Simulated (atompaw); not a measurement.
Pseudopotential generation for molybdenum: PAW (atompaw), PBE, scalar-relativistic.

Input for atompaw 4.2.0.5:

```
Mo 42
GGA-PBE scalarrelativistic loggrid 1500 logderivrange -2 5 176
5 5 4 0 0 0
5 0 1
5 1 0
4 2 5
0 0 0
c
c
c
c
v
c
c
c
v
c
v
2
3.00 2.35 2.10 2.10
y
0.75
n
y
2.05
n
y
0.55
n
custom polynom2 7 10 vanderbiltortho besselshape
bessel
3.00
3.00
3.00
3.00
3.00
3.00
PWSCFOUT
UPFDX 0.0125d0 UPFXMIN -7.d0 UPFZMESH 42.d0
END
```

Command:

```bash
atompaw < Mo.input > Mo.log
```

Resulting log (summary file):

```
Completed calculations for Mo (AE)

 Exchange-correlation type: GGA, Perdew-Burke-Ernzerhof

 Radial integration grid is logarithmic
 r0 =   2.0453037E-04 h =   8.5902757E-03   n =      1500 rmax =   8.0000000E+01

 Scalar relativistic calculation

 AEatom converged in  34 iterations
   nz     =  42.00
   delta  =       1.449214460970E-16

 All Electron Orbital energies:
  n  l      occupancy      energy
  1  0      2.0000000E+00 -1.4569408E+03
  2  0      2.0000000E+00 -2.0576913E+02
  3  0      2.0000000E+00 -3.5024544E+01
  4  0      2.0000000E+00 -4.7294282E+00
  5  0      1.0000000E+00 -3.0036369E-01
  2  1      6.0000000E+00 -1.8395012E+02
  3  1      6.0000000E+00 -2.7873950E+01
  4  1      6.0000000E+00 -2.8286402E+00
  5  1      0.0000000E+00 -7.6682880E-02
  3  2      1.0000000E+01 -1.6241659E+01
  4  2      5.0000000E+00 -2.7584139E-01

 Total energy
   Total                    :    -8097.23876949953956

 ---
 Completed calculations for Mo (SC)

 Exchange-correlation type: GGA, Perdew-Burke-Ernzerhof

 Radial integration grid is logarithmic
 r0 =   2.0453037E-04 h =   8.5902757E-03   n =      1500 rmax =   8.0000000E+01

 Scalar relativistic calculation

 SCatom converged in   1 iterations
   nz     =  42.00
   delta  =       5.882247503224E-17

 Valence Electron Orbital energies:
  n  l      occupancy      energy
   5  0      1.0000000E+00 -3.0036369E-01
   5  1      0.0000000E+00 -7.6682880E-02
   4  2      5.0000000E+00 -2.7584139E-01

 Total energy
   Total                    :    -8097.23876949892656
   Valence                  :     -256.22273178365077

 PAW parameters:
       lmax =            2
         rc =    3.0055958373128777
        irc =         1118
   rc_shape =    2.3629943488496887
    rc_vloc =    2.1132896227255777
    rc_core =    2.1132896227255777
   Vloc: truncated form - Vps(r)=A.sin(qr)/r for r<rc
   Projector type: improved polynomial pseudization + Vanderbilt ortho.
   Bessel compensation charge shape zeroed at   2.3630E+00

 Number of basis functions     6
 No.   n  nodes  l      Energy         Cp coeff         Occ
  1    5    4    0   -0.3003637E+00  0.6911519E+02  0.1000000E+01
  2  999    5    0    0.7500000E+00  0.2346340E+01  0.0000000E+00
  3    5    3    1   -0.7668288E-01  0.6336286E+02  0.0000000E+00
  4  999    4    1    0.2050000E+01  0.1400079E+00  0.0000000E+00
  5    4    1    2   -0.2758414E+00  0.8730755E+01  0.5000000E+01
  6  999    2    2    0.5500000E+00 -0.5829890E+01  0.0000000E+00

 Eigenvalues of overlap operator (in the basis of projectors):
    1        4.82984702E-02
    2        1.02480045E-01
    3        3.75884605E+00
    4        8.71259190E+01
    5        1.98298611E+02
    6        2.33419199E+03

 Orbital leakage outside PAW augmentation regions
   orb  is_core?  %out_of_sphere
   1 0    T           0.00
   2 0    T           0.00
   3 0    T           0.00
   4 0    T           0.04
   5 0    F          62.84
   2 1    T           0.00
   3 1    T           0.00
   4 1    T           0.29
   5 1    F          88.41
   3 2    T           0.00
   4 2    F          14.26

 Summary of PAW energies
   Total valence energy     :   -256.22278398555784
   Smooth energy            :      4.59981929239100
   One center               :   -260.82260327794882
   Smooth kinetic           :      2.71165142947667
   Vloc energy              :      0.06271353058110
   Smooth exch-corr         :     -4.01214351838965
   One-center xc            :   -242.90341005533472
```

The run took about 12 s on one core of a shared server CPU.
